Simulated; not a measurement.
Values are calculated unless marked as measured or tabulated.
Species: Ra7+. Configuration: [Hg] 6p1 (the NIST ground configuration). Code: a radial shooting solver on a logarithmic mesh with Libxc functionals. Model: scalar-relativistic Kohn-Sham, PBEsol, spin-polarised, spherical densities, point nucleus; open shells are filled with parallel spins first (spin-orbit coupling, left out, can overturn this in heavy ions).

X-ray form factor f0, the Fourier transform of the density (f0(0) = 81):

| sin(theta)/lambda (1/angstrom) | f0 (electrons) |
|---|---|
| 0.05 | 80.428 |
| 0.1 | 78.785 |
| 0.15 | 76.265 |
| 0.2 | 73.132 |
| 0.25 | 69.656 |
| 0.3 | 66.067 |
| 0.4 | 59.148 |
| 0.5 | 53.024 |
| 0.6 | 47.793 |
| 0.8 | 39.569 |
| 1 | 33.376 |
| 1.25 | 27.269 |
| 1.5 | 22.491 |
| 2 | 16.527 |

Run time: the calculation behind this took 0.42 s (wall time) on one thread (processor not recorded).
